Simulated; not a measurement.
Results of a calculation; reference values are marked as such.
Species: the potassium ion K2+. Configuration: [Ne] 3s1.75 3p5 4s0.25 (fractional occupations, a model configuration).

Level of theory: non-relativistic Kohn-Sham, revTPSS, spin-polarised, spherical densities, point nucleus; open shells are filled with parallel spins first; meta-GGA in the generalised Kohn-Sham scheme (a radial shooting solver on a logarithmic mesh with Libxc functionals).

Energy parts (eV):
total: -16272.839
kinetic: 16256.095
electron-nucleus: -38211.043
Hartree: 6566.274
exchange-correlation: -884.164

Orbitals (lengths in bohr, moments of r in powers of bohr; r(max) is where P^2 peaks):
orbital  occ.  eigenvalue (eV)   <1/r>     <r^2>   r(max)      <r>
1s up       1        -3543.216   18.56  0.008910  0.05350  0.08145
1s down     1        -3542.870   18.56  0.008909  0.05350  0.08145
2s up       1        -379.0421   3.774    0.1791   0.3192   0.3889
2s down     1        -378.7632   3.773    0.1790   0.3193   0.3888
2p up       3        -306.6651   3.688    0.1528   0.2633   0.3512
2p down     3        -306.2277   3.688    0.1527   0.2634   0.3511
3s up       1         -59.4129   1.126     1.736    1.064    1.230
3s down  0.75         -57.4224   1.121     1.755    1.067    1.236
3p up       3         -41.9649   1.015     2.087    1.119    1.337
3p down     2         -40.1505   1.006     2.129    1.124    1.349
4s up    0.25         -14.4243  0.3860     13.10    3.047    3.409

The highest occupied level is 4s up at -14.424 eV. The spin density at the nucleus is 6.387 e/bohr^3 (1s 0.009, 2s 0.166, 3s 5.477, 4s 0.735), a Fermi contact field of 335 T. Spin moment in Bohr magnetons: 1.5. The density falls to 0.001 e/bohr^3 at r = 3.36 bohr. Virial ratio -V/T = 2.00103.

Time and hardware: the run behind this needed 0.16 s on one thread (processor not recorded).
